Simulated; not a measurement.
`ClC[SiH2]Cl` + `[SH][GeH2][Cl]` → `Cl[SiH2][S][GeH2][Cl]` + `CCl`  (ligand exchange at the Si–C bond)

Calculated with an electronic-structure code (gas phase, PBE0-D4/def2-TZVP geometries, no zero-point term in ΔE). CBS: MP2 limit from def2 TZ/QZ plus the TZ coupled-cluster correction, frozen cores. This one scheme is used for every species. DFT in def2-TZVPP. B3LYP here is the variant with VWN-RPA as its local correlation; programs differ in this. For Ge outer-core shells are correlated without core-valence functions, which leaves a few kJ/mol of doubt a bond. Scalar relativity is left out up to krypton. Each species was taken in one conformer, which may not be the lowest.

`ClC[SiH2]Cl`:

Z-matrix (Å, degrees):
```
C
Si 1 1.873
Cl 1 1.787 2 106.4
H 1 1.090 2 112.5 3 -118.2
H 1 1.090 2 112.5 3 118.2
Cl 2 2.058 1 108.5 3 -180.0
H 2 1.479 1 109.9 3 -61.5
H 2 1.479 1 109.9 3 61.5
```

`[SH][GeH2][Cl]`:

Cartesian coordinates in Å:
```
S 0.093 0.795 1.579
Ge -0.319 -0.328 -0.273
Cl 1.420 -1.440 -0.898
H 0.880 1.697 0.969
H -0.654 0.614 -1.434
H -1.419 -1.338 0.056
```

`Cl[SiH2][S][GeH2][Cl]`:

Z-matrix (Å, degrees):
```
Si
S 1 2.125
Cl 1 2.054 2 111.9
H 1 1.476 2 111.8 3 -120.0
H 1 1.478 2 105.3 3 118.1
Ge 2 2.217 1 100.6 3 54.8
Cl 6 2.152 2 110.0 1 53.2
H 6 1.529 2 111.5 1 -64.9
H 6 1.530 2 106.0 1 169.8
```

`CCl`:

Cartesian coordinates in Å:
```
C 0.007 0.125 0.075
Cl -0.082 -1.392 -0.838
H 1.038 0.472 0.072
H -0.324 -0.062 1.094
H -0.639 0.857 -0.403
```

Q: Is it downhill or uphill in electronic energy at CCSD(T)/CBS, and by how much? (Best estimate.)

A: The calculation gave: Downhill: ΔE = -17.2 kcal/mol.

Q: What do these levels give: PBE0-D4, B3LYP-D4, PBE, r2SCAN, B3LYP, HF/def2-TZVPP, SCS-MP2/def2-TZVPP, HF/def2-QZVPP, SCS-MP2/def2-QZVPP, HF/CBS(def2), MP2/CBS(def2), CCSD/CBS(def2)? (An estimate is asked.)

A: the program gave: PBE0-D4 -17.7, B3LYP-D4 -17.3, PBE -15.9, r2SCAN -16.9, B3LYP -15.0, HF/def2-TZVPP -15.6, SCS-MP2/def2-TZVPP -16.9, HF/def2-QZVPP -15.4, SCS-MP2/def2-QZVPP -17.4, HF/CBS(def2) -15.4, MP2/CBS(def2) -18.7, CCSD/CBS(def2) -16.8 kcal/mol.

Largest T1 diagnostic among the species: 0.010.

In def2-TZVPP, CCSD(T) changes the Hartree–Fock value by −0.8 kcal/mol (the triples alone add −0.4 kcal/mol) and MP2 changes it by −2.3 kcal/mol. The D4 term adds −2.3 kcal/mol with B3LYP and −1.3 kcal/mol with PBE0; it sums over pairs of atoms, weighted by their polarisabilities, and B3LYP, whose exchange is more repulsive, gets the larger term.

Wall-clock times of runs on species here (5 to 9 atoms): PBE0-D4/def2-TZVPP single point (4 runs), 1.3 to 15 s each on 2 threads, plus one NVIDIA H100 GPU for one of the runs; MP2/def2-QZVPP single point (3 runs), 12 to 39 s each on 2 threads, plus one NVIDIA H100 GPU for one of the runs; CCSD(T)/def2-TZVPP single point (4 runs), 3 s to 1.7 min each on 2 threads, plus one NVIDIA H100 GPU for one of the runs; PBE0-D4/def2-TZVP vibrational analysis (3 runs), 16 s to 4 min each on 2 threads. They ran on AMD EPYC 7R13 or Intel Xeon Platinum 8259CL (where recorded). Some hosts and some GPUs were shared, so the times are rough. The program was a development build.
